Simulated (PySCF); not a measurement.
difluoro(fluorosilyl)silane (F3H3Si2), SMILES F[SiH2][SiH](F)F. Heavy atoms are numbered as in [SiH2:1]([F:2])[SiH:3]([F:4])[F:5]. Hydrogens are named by the atom that carries them.

The structure is a stationary point at ωB97X-D3(BJ)/def2-SVP. One conformer was computed; it need not be the lowest.

The numbers are results of PySCF with PBE/def2-TZVP, not measurements.

ESP charges are fitted to the potential on shells at 1.4 to 2.0 van der Waals radii. Atomic charges (e), one atom of each kind:

```csv
atom,Löwdin,meta-Löwdin,Mulliken,ESP fit,IAO
Si1 (SiH2),(withheld),0.63,0.32,0.26,0.73
F2,-0.01,-0.48,-0.29,-0.21,-0.52
Si3 (SiH),-0.03,1.05,0.59,0.48,1.17
F4,0.02,-0.47,-0.28,-0.23,-0.51
H on Si1,(withheld),-0.07,-0.02,-0.02,-0.11
H on Si3,(withheld),-0.10,-0.04,-0.04,-0.14
```

Problem. Some entries are withheld; supply them. (The exact figures need the calculation; the answer reports its results.)

Solution. 
- Si1 (SiH2), Löwdin: 0.09
- H on Si1, Löwdin: -0.03
- H on Si3, Löwdin: -0.04

Computed Mayer and Wiberg (Löwdin basis) orders of the bonds:
```tsv
bond	Mayer	Wiberg
Si1–F2	1.11	1.73
Si1–Si3	0.91	1.08
Si3–F4	1.14	1.74
Si3–F5	1.14	1.75
```
